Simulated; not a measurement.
# Two structures, one formula

The two ends of one reaction step of C3H10Si, closed shell (PBE0-D4/def2-TZVP).

A:

Si1  (-1.414, 0.051, 1.180)
C2  (1.614, -0.505, -0.207)
H3  (-1.034, 1.309, 1.881)
H4  (-2.895, -0.088, 1.226)
H5  (-0.828, -1.091, 1.934)
C6  (-0.830, 0.107, -0.606)
C7  (0.636, 0.492, -0.807)
H8  (1.501, -0.581, 0.877)
H9  (1.459, -1.505, -0.622)
H10  (2.647, -0.215, -0.411)
H11  (-1.478, 0.821, -1.128)
H12  (-1.030, -0.869, -1.063)
H13  (0.814, 1.482, -0.374)
H14  (0.837, 0.591, -1.879)
(Å)

B:

```tsv
atom	x (Å)	y (Å)	z (Å)
Si1	-0.5996	-0.7171	1.5610
C2	1.2462	-0.4826	1.3818
H3	-1.3111	0.5893	1.5362
H4	-0.9162	-1.3878	2.8525
H5	-1.1405	-1.5637	0.4627
C6	-0.8823	1.1381	-1.7330
C7	0.1643	0.4834	-2.2096
H8	1.6402	0.1248	2.1996
H9	1.7624	-1.4452	1.3949
H10	1.4744	0.0187	0.4393
H11	-0.8714	2.2153	-1.6060
H12	-1.7938	0.6239	-1.4486
H13	1.0757	0.9974	-2.4962
H14	0.1519	-0.5942	-2.3346
```

Computed with an electronic-structure code (basis: def2-TZVPP); correlated methods freeze the cores. B3LYP uses VWN-RPA correlation.

(1) Which structure is lower at CCSD(T), and by how much? (Judge from chemistry; the value comes from the calculation.)

No T1 diagnostic of these runs exceeds 0.011.

Results:

(1) Computed: A, by 20.81 kcal/mol (electronic energy, against the other). By their contacts, A is C₃H₁₀Si (CCC[SiH3]) and B is a complex of CH₆Si ([CH3][SiH3]) + C₂H₄ (C=C).

All methods give the same order:

| method | E(B) − E(A) (kcal/mol) |
| --- | --- |
| SPW92 | 30.39 |
| PBE-D4 | 22.42 |
| BLYP-D4 | 16.79 |
| r2SCAN-D4 | 22.40 |
| B97M-V | 21.03 |
| PBE0-D4 | 24.87 |
| B3LYP-D4 | 19.16 |
| r2SCAN0-D4 | 24.37 |
| BHLYP-D4 | 21.32 |
| CAM-B3LYP-D4 | 21.22 |
| wB97X-V | 23.72 |
| wB97M-V | 21.65 |
| B2PLYP | 19.36 |
| PBE-QIDH | 25.85 |
| RPA on PBE | 20.19 |
| HF | 16.38 |
| MP2 | 23.16 |
| CCSD | 20.88 |
| CCSD(T) | 20.81 |

Labels in which every atom is bracketed show which atoms are joined, not bond orders.

For scale, one of the runs: CCSD(T)/def2-TZVPP, 275 basis functions (an equivalent command: `dft run in.yaml --threads 4`). The run took 2.5 min on 4 CPU threads (shared host), with 7.4 GiB of host memory at its peak.
